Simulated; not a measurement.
The numbers below are computed, except where a source is named.
All-electron atom: Zn2+ in [Ar] 3d10 (the NIST ground configuration).

Level of theory: Dirac Kohn-Sham, exchange-only LDA, spin-unpolarised, spherical densities, point nucleus (a radial shooting solver on a logarithmic mesh with Libxc functionals).

Energy parts (hartree):
total: -1789.74690
kinetic: 1824.15012
electron-nucleus: -4303.88947
Hartree: 755.72672
exchange: -65.73427

Orbitals (lengths in bohr, moments of r in powers of bohr; r(max) is where P^2 peaks):
orbital  occ.  eigenvalue (hartree)  <1/r>   r(max)
1s1/2       2             -349.9714  30.18  0.03296
2s1/2       2             -43.16040  6.608   0.1897
2p1/2       2             -38.13689  6.573   0.1502
2p3/2       4             -37.26161  6.416   0.1530
3s1/2       2              -5.43306  2.092   0.5891
3p1/2       2              -3.84346  1.961   0.5871
3p3/2       4              -3.73074  1.922   0.5954
3d3/2       4              -1.09519  1.535   0.5627
3d5/2       6              -1.08185  1.523   0.5658

The highest occupied level is 3d5/2 at -29.439 eV. For comparison, the ionisation energy in NIST's Atomic Spectra Database is 39.723 eV (measured). In exact Kohn-Sham theory the highest level is minus the ionisation energy, but local and semilocal functionals leave it too shallow, through self-interaction and a potential that decays too fast; potentials with the right tail come closer. Summed over all electrons, <r^2> = 15.46 bohr^2, which gives a Langevin (diamagnetic) susceptibility term of -12.2 x 10^-6 cm^3/mol.

The run behind this took 0.11 s of wall time on one thread (processor not recorded).
